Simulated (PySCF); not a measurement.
# Where the electron goes

Species: C₂H₆Si₂.
Structure used (PBE0-D3(BJ)/def2-SVP), in Å, numbered top down from 1:
```
atom  x, y, z in Å
Si1    2.417   -0.392    0.208
C2     0.607   -0.093    0.251
C3    -0.602    0.101    0.274
Si4   -2.414    0.394    0.308
H5     2.721   -1.683    0.890
H6     2.874   -0.457   -1.210
H7     3.121    0.720    0.909
H8    -3.019   -0.104   -0.960
H9    -2.676    1.856    0.446
H10   -3.011   -0.332    1.466
```

The calculation used TDDFT B3LYP/def2-SVPD, vertical, gas phase, core orbitals frozen in the response (PySCF).

Kohn–Sham orbitals with the atoms that hold most of them (Löwdin shares over 4%, at most four atoms):

```tsv
orbital	ε (eV)	atoms
HOMO-3	-9.87	Si4 21%, Si1 21%, H5 16%, H10 15%
HOMO-2	-9.87	Si1 21%, Si4 21%, H8 15%, H7 14%
HOMO-1	-7.93	C2 37%, C3 37%, Si4 7%, Si1 7%
HOMO	-7.93	C3 37%, C2 37%, Si1 7%, Si4 7%
LUMO	-0.88	C2 28%, C3 28%, Si1 14%, Si4 14%
LUMO+1	-0.88	C3 28%, C2 28%, Si4 14%, Si1 14%
LUMO+2	0.09	Si4 25%, Si1 25%, C3 12%, C2 12%
```

Within 0.005 eV of a neighbour in this list lie HOMO-3/HOMO-2, HOMO-1/HOMO and LUMO/LUMO+1 (point group found: D3); within a degenerate set the shares of single atoms can hang on how the components are chosen.

Question: The HOMO–LUMO gap is 7.04 eV. Where does the response calculation put the lowest singlet, and from which orbitals?

Answer: S1 is at 5.48 eV (f = 0.0000), 1.57 eV below the gap, made of HOMO-1/HOMO→LUMO/LUMO+1 (≥94%). Without the coupling terms of the response equations the lowest excitation would equal the gap.

Next come S2 at 5.65 eV (f 0.0014), HOMO-1/HOMO→LUMO/LUMO+1 (≥81%); S3 at 5.65 eV (f 0.0014), HOMO-1/HOMO→LUMO/LUMO+1 (≥81%); S4 at 7.11 eV (f 0.0000), HOMO-1/HOMO→LUMO+2 (98%); S5 at 7.11 eV (f 0.0001), HOMO-1/HOMO→LUMO+2 (98%).

Orbitals of the list HOMO-3 to LUMO+2 that lie within 0.01 eV of each other are written together with a slash and their weights summed (≥ marks a lower bound); for degenerate orbitals outside that list single weights are arbitrary.

Löwdin shares depend on the basis, the more so with diffuse functions.

Cost: the TDDFT B3LYP/def2-SVPD run behind this (10 atoms in its input) took 32 s of wall time on one thread (processor not recorded).
